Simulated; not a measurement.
Kr I, configuration [Kr]. All-electron calculation, Dirac Kohn-Sham, PBE, spin-unpolarised, spherical densities, finite nucleus; Fermi nuclear charge, rms radius 4.1884 fm. Program: a radial shooting solver on a logarithmic mesh with Libxc functionals.

Unscreened Slater integrals over Kohn-Sham orbitals (eV). Large and small components are both included.

\begin{tabular}{lr}
integral & value \\ \hline
F0(4p3/2,4p3/2) & 12.584 \\
F2(4p3/2,4p3/2) & 6.4524 \\
F0(4p3/2,4p1/2) & 12.737 \\
G2(4p3/2,4p1/2) & 6.5282 \\
F0(4p3/2,4s1/2) & 13.856 \\
G1(4p3/2,4s1/2) & 8.9800 \\
F0(4p3/2,3d5/2) & 16.656 \\
F2(4p3/2,3d5/2) & 3.2360 \\
G1(4p3/2,3d5/2) & 1.0398 \\
G3(4p3/2,3d5/2) & 0.96111 \\
F0(4p1/2,4p1/2) & 12.897 \\
F0(4p1/2,4s1/2) & 14.064 \\
G1(4p1/2,4s1/2) & 9.2388 \\
F0(4p1/2,3d5/2) & 17.029 \\
G3(4p1/2,3d5/2) & 1.0182 \\
F0(4s1/2,4s1/2) & 15.612 \\
F0(4s1/2,3d5/2) & 20.036 \\
G2(4s1/2,3d5/2) & 1.6446 \\
F0(3d5/2,3d5/2) & 44.749 \\
F2(3d5/2,3d5/2) & 21.509 \\
F4(3d5/2,3d5/2) & 13.550 \\
\end{tabular}

Time and hardware: the calculation behind this needed 0.13 s (wall time) on one thread (processor not recorded).
